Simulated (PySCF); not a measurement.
All of these have the formula C5H5NO. Computed with PySCF 2.14.0, density-fitted response routines, TDDFT CAM-B3LYP/def2-SVPD, vertical, gas phase, core orbitals frozen in the response. Geometries: PBE0-D3(BJ)/def2-SVP; one conformer of each isolated species. Triplets are in the Tamm–Dancoff approximation. 'Strongest' means the level of largest summed f among the lowest 10 singlets; it needn't be the same kind of state in each.

Problem. Rank by computed LUMO energy, lowest first.
A. `C=Nc1ccoc1`
B. `[O-][n+]1ccccc1`
C. `OC1=CC=NC=C1`
D. `Oc1cccnc1`

Solution. B (-0.35 eV), A (0.04 eV), D (0.18 eV), C (0.49 eV).

| SMILES | LUMO (eV) | strongest (eV) | first f ≥ 0.01 (nm) | S1 (eV) | T1 (eV) | gap (eV) | S1 mainly |
| --- | --- | --- | --- | --- | --- | --- | --- |
| [O-][n+]1ccccc1 | -0.35 | 6.96 | 278 | 4.45 | 2.61 | 7.31 | H-1→L (97%) |
| C=Nc1ccoc1 | 0.04 | 6.44 | 281 | 4.42 | 3.34 | 7.89 | H→L (57%) |
| Oc1cccnc1 | 0.18 | 7.16 | 240 | 5.05 | 4.03 | 8.39 | H-1→L (97%) |
| Oc1ccncc1 | 0.49 | 7.12 | 178 | 5.36 | 4.25 | 9.22 | H-1→L (97%) |

H and L stand for HOMO and LUMO.

- `[O-][n+]1ccccc1`: Löwdin shares by element: HOMO oxygen 44%, carbon 22% or more, nitrogen 13% (atoms not listed hold the other 20%); LUMO carbon 28% or more, nitrogen 22%, oxygen 16% (atoms not listed hold the other 33%).
- `C=Nc1ccoc1`: Löwdin shares by element: HOMO carbon 63% or more, nitrogen 12% (atoms not listed hold the other 25%); LUMO carbon 42% or more, nitrogen 28%, hydrogen 7% or more (atoms not listed hold the other 23%).
- `Oc1cccnc1`: Löwdin shares by element: HOMO carbon 53% or more, oxygen 19% (atoms not listed hold the other 28%); LUMO carbon 53% or more, nitrogen 22% (atoms not listed hold the other 25%).
- `Oc1ccncc1`: Löwdin shares by element: HOMO carbon 34% or more, oxygen 21%, nitrogen 20% (atoms not listed hold the other 25%); LUMO carbon 72% or more (atoms not listed hold the other 28%).

Timing: 4 timed runs behind this (TDDFT CAM-B3LYP/def2-SVPD; inputs of 12 atoms) took 73 s to 1.7 min of wall time each, on one thread (processor not recorded).
